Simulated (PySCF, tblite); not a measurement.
Isomers of [C7H12O]+ (charge +1 and doublet state). Level: GFN2-xTB in tblite, geometry and Hessian alike; calculated harmonic values, unscaled, isolated species. Against measured fundamentals such values can be off by several per cent, at times by over 20. One conformer each. Open shells enter through the occupations alone, without spin polarisation, and single modes of such species can be off by tens of per cent.

Electronic energies: B3LYP/pcH-1 single points on the GFN2-xTB geometries (PySCF, gas phase).

| SMILES | electronic energy, lowest = 0 (kcal/mol) |
| --- | --- |
| [CH2+][CH]C[C@@H](C)C(C)=O | 0.0 |
| [CH2+][CH]C[C@@]1(C)CCO1 | 21.1 |
| C[C+]1[CH][C@@](C)(CO)C1 | 14.8 |

How do GFN2-xTB zero-point energies change the relative energies?

| SMILES | ZPE (kcal/mol) | of it from modes above 1550 cm⁻¹ | electronic (kcal/mol) | with ZPE, lowest = 0 (kcal/mol) | lowest mode (cm⁻¹) | rings |
| --- | --- | --- | --- | --- | --- | --- |
| [CH2+][CH]C[C@@H](C)C(C)=O | 105.0 | 54.5 | 0.0 | 0.0 | 46 | 0 |
| C[C+]1[CH][C@@](C)(CO)C1 | 105.4 | 52.3 | 14.8 | 15.2 | 49 | 1 |
| [CH2+][CH]C[C@@]1(C)CCO1 | 105.9 | 54.1 | 21.1 | 22.0 | 67 | 1 |

The zero-point energies span 0.9 kcal/mol, from `[CH2+][CH]C[C@@H](C)C(C)=O` to `[CH2+][CH]C[C@@]1(C)CCO1`. The order is unchanged.

And how do the electronic energies of GFN2-xTB itself compare?

`[CH2+][CH]C[C@@H](C)C(C)=O` 0.0; `C[C+]1[CH][C@@](C)(CO)C1` 0.5; `[CH2+][CH]C[C@@]1(C)CCO1` 4.1 kcal/mol, lowest = 0. Against the energies above, taken from the same isomer `[CH2+][CH]C[C@@H](C)C(C)=O`, the largest difference is 17.0 kcal/mol.

What do entropy and thermal enthalpy add at 298.15 K and 1 bar (rigid rotor, harmonic oscillator, one conformer each)?

| SMILES | point group | symmetry number | S (cal/(mol K)) | H − H(0) (kcal/mol) | ZPE + H − H(0) − TS (kcal/mol) |
| --- | --- | --- | --- | --- | --- |
| [CH2+][CH]C[C@@H](C)C(C)=O | C1 | 1 | 101.4 | 7.09 | 81.9 |
| C[C+]1[CH][C@@](C)(CO)C1 | C1 | 1 | 99.1 | 6.92 | 82.8 |
| [CH2+][CH]C[C@@]1(C)CCO1 | C1 | 1 | 94.3 | 6.38 | 84.2 |

S holds R ln(2S + 1) for the spin.

Wall times with 20 atoms in the input: PySCF (3 runs), 1.7 to 2 min each. They ran on one thread of Arm Neoverse V1 or Arm Neoverse V2. Each time covers all that its run computed. The hosts were shared, so the times are rough.
